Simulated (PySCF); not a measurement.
## Static response to an electric field

Compound: Ge(vinyl)Me3, C₅H₁₂Ge.
Cartesian coordinates in Å at the PBE0-D3(BJ)/def2-SVP level; atoms count from 1:
```
atom  x, y, z in Å
Ge1   -0.085   -0.169   -0.239
C2    -0.055   -0.193    1.714
C3     0.383    0.823    2.463
H4    -0.413   -1.095    2.229
H5     0.753    1.756    2.020
H6     0.396    0.781    3.559
C7     1.755   -0.166   -0.904
H8     1.773   -0.135   -2.005
H9     2.288   -1.070   -0.573
H10    2.298    0.712   -0.524
C11   -0.994    1.452   -0.852
H12   -0.988    1.511   -1.951
H13   -0.492    2.348   -0.455
H14   -2.039    1.464   -0.506
C15   -1.020   -1.762   -0.879
H16   -2.052   -1.791   -0.498
H17   -0.503   -2.674   -0.542
H18   -1.059   -1.776   -1.978
```

Level: PBE0/def2-SVPD (PySCF), static field, nuclei fixed, core orbitals frozen in the response. The polarisability tensor in these axes (au):

```
x   86.20  3.29  3.00
y    3.29 92.92  7.06
z    3.00  7.06 97.77
```

What are the eigenvalues, a third of the trace, and Δα (Δα² = ½Σ(αi − αj)² over the three pairs)?

Principal values 84.86, 88.15 and 103.88 au; mean 92.30 au = 13.68 Å³ = 15.22 × 10⁻⁴⁰ C²·m²/J; Δα = 17.61 au (19 % of the mean).

What is the dipole moment?

0.17 D at this geometry.

In a dilute gas of rigid molecules at 250 K, how does the orientational term μ²/3kT compare with the electronic polarisability?

In Gaussian units μ²/3kT = 0.28 Å³ against 13.68 Å³, a ratio of 0.02; the Debye molar polarisation (4π/3)N_A(α + μ²/3kT) is 35.2 cm³/mol, leaving out the vibrational part.

What would n − 1 = 2πNα be for an ideal gas of these molecules at 500 K and 1 atm, electronic part alone?

N = p/kT = 1.4678 × 10¹⁹ cm⁻³, so n − 1 = 2π × N × 13.68 × 10⁻²⁴ cm³ = 1261 × 10⁻⁶ at long wavelengths, for an ideal gas.

Rayleigh depolarisation ratio (linearly polarised light, static tensor)?

ρ = 3Δα²/(45ᾱ² + 4Δα²) = 930.4/(383345 + 1240.5) = 0.00242.

In TDDFT the mean static polarisability is Σ f/ω² over all singlet excitations (ω in hartree). How much of it do the 15 lowest give? Their energies (eV) and oscillator strengths: 6.26, 0.0047; 6.68, 0.1853; 6.93, 0.0038; 7.01, 0.0827; 7.54, 0.0554; 7.62, 0.0060; 7.66, 0.1530; 7.70, 0.0313; 7.79, 0.0012; 8.08, 0.0278; 8.18, 0.0247; 8.25, 0.0172; 8.43, 0.0377; 8.46, 0.0110; 8.49, 0.0194.

They add up to 9.09 au, 9.8 % of the 92.30 au; the largest single term is 3.08 au, from the state at 6.68 eV. Terms in order: 0.09, 3.08, 0.06, 1.25, 0.72, 0.08, 1.93, 0.39, 0.01, 0.32, 0.27, 0.19, 0.39, 0.11, 0.20 au. Higher excitations give the rest. The strengths listed sum to 0.661.

What molar refraction does this α imply?

Lorentz–Lorenz: R = (4π/3)N_A α = 2.5225 cm³/(mol·Å³) × 13.68 Å³ = 34.5 cm³/mol, in the limit of long wavelengths.

Geometry: PBE0-D3(BJ)/def2-SVP, one conformer, isolated molecule. The calculation is non-relativistic, for germanium too.

Run time: the TDDFT PBE0/def2-SVPD run behind this (18 atoms in its input) took 1.8 min (wall time) on one thread of Arm Neoverse N1, with a peak memory of 0.99 GiB. The host was shared with other jobs, which can slow a run.
